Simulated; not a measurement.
Rn1.5+, 84.5 electrons, occupied as [Xe] 4f14 5d(3/2: 4, 5/2: 5.5) 6s2 6p5 (fractional occupations, a model configuration). All-electron calculation, Dirac Kohn-Sham, LDA (Slater exchange, Perdew-Wang correlation), spin-unpolarised, spherical densities, finite nucleus; open shells fill j = l - 1/2 first; Fermi nuclear charge, rms radius 5.6915 fm. Program: a radial shooting solver on a logarithmic mesh with Libxc functionals.

Unscreened Slater integrals over Kohn-Sham orbitals (eV). Large and small components are both included.

| integral | value |
|---|---|
| F0(6p3/2,6p3/2) | 10.483 |
| F2(6p3/2,6p3/2) | 5.7119 |
| F0(6p3/2,6p1/2) | 11.060 |
| G2(6p3/2,6p1/2) | 5.7844 |
| F0(6p3/2,6s1/2) | 11.657 |
| G1(6p3/2,6s1/2) | 6.8980 |
| F0(6p3/2,5d5/2) | 12.901 |
| F2(6p3/2,5d5/2) | 4.0775 |
| G1(6p3/2,5d5/2) | 1.3077 |
| G3(6p3/2,5d5/2) | 1.1984 |
| F0(6p1/2,6p1/2) | 11.789 |
| F0(6p1/2,6s1/2) | 12.567 |
| G1(6p1/2,6s1/2) | 8.4948 |
| F0(6p1/2,5d5/2) | 14.278 |
| G3(6p1/2,5d5/2) | 1.8365 |
| F0(6s1/2,6s1/2) | 13.572 |
| F0(6s1/2,5d5/2) | 15.992 |
| G2(6s1/2,5d5/2) | 3.1476 |
| F0(5d5/2,5d5/2) | 22.634 |
| F2(5d5/2,5d5/2) | 11.945 |
| F4(5d5/2,5d5/2) | 8.0635 |

The calculation behind this took 0.23 s of wall time on one thread (processor not recorded).
